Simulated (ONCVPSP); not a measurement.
# chromium: what ONCVPSP 4.0.1 does with a changed input

Command:

```bash
oncvpsp.x < Cr.dat > Cr.out
```

Input:

```
# ATOM AND REFERENCE CONFIGURATION
# atsym  z   nc   nv     iexc    psfile
  Cr 24.00    5    2        4      upf
#
#   n    l    f
    1    0    2.00
    2    0    2.00
    2    1    6.00
    3    0    2.00
    3    1    6.00
    3    2    5.00
    4    0    1.00
#
# PSEUDOPOTENTIAL AND OPTIMIZATION
# lmax
    2
#
#   l,   rc,      ep,       ncon, nbas, qcut
    0    2.65    0.00    4    8    3.10
    1    2.25    0.13    4    8    3.70
    2    1.50    0.00    4    8   12.20
#
# LOCAL POTENTIAL
# lloc, lpopt,  rc(5),   dvloc0
    4    5    1.10    0.00
#
# VANDERBILT-KLEINMAN-BYLANDER PROJECTORs
# l, nproj, debl
    0    2    1.80
    1    1    3.70
    2    2    3.60
#
# MODEL CORE CHARGE
# icmod, fcfact, rcfact
    0    0.00    0.00
#
# LOG DERIVATIVE ANALYSIS
# epsh1, epsh2, depsh
    5.00   -2.00    0.02
#
# OUTPUT GRID
# rlmax, drl
    6.00    0.01
#
# TEST CONFIGURATIONS
# ncnf
    4
# nvcnf
#   n    l    f
    2
    3    2    5.00
    4    0    0.00
#
    2
    3    2    4.00
    4    0    0.00
#
    2
    3    2    3.00
    4    0    0.00
#
    2
    3    2    2.00
    4    0    0.00
#
```

This is an input that runs to its end, with one change: epsh1 and epsh2 swapped. The unchanged file is no sound one. Note: ghosts flagged at negative energy: s at -77.7 eV, p at -6.3 eV; no localised positive-energy state flagged. A true bound ghost makes a file unfit for plane-wave use.

How does the run end?

The program refuses the input: "test_data: must have epsh2 > epsh1".

```
ONCVPSP  (Optimized Norm-Conservinng Vanderbilt PSeudopotential)
scalar-relativistic version 4.0.1

test_data: must have epsh2 > epsh1
ERROR: test_data found   1 ERROR; stopping
```
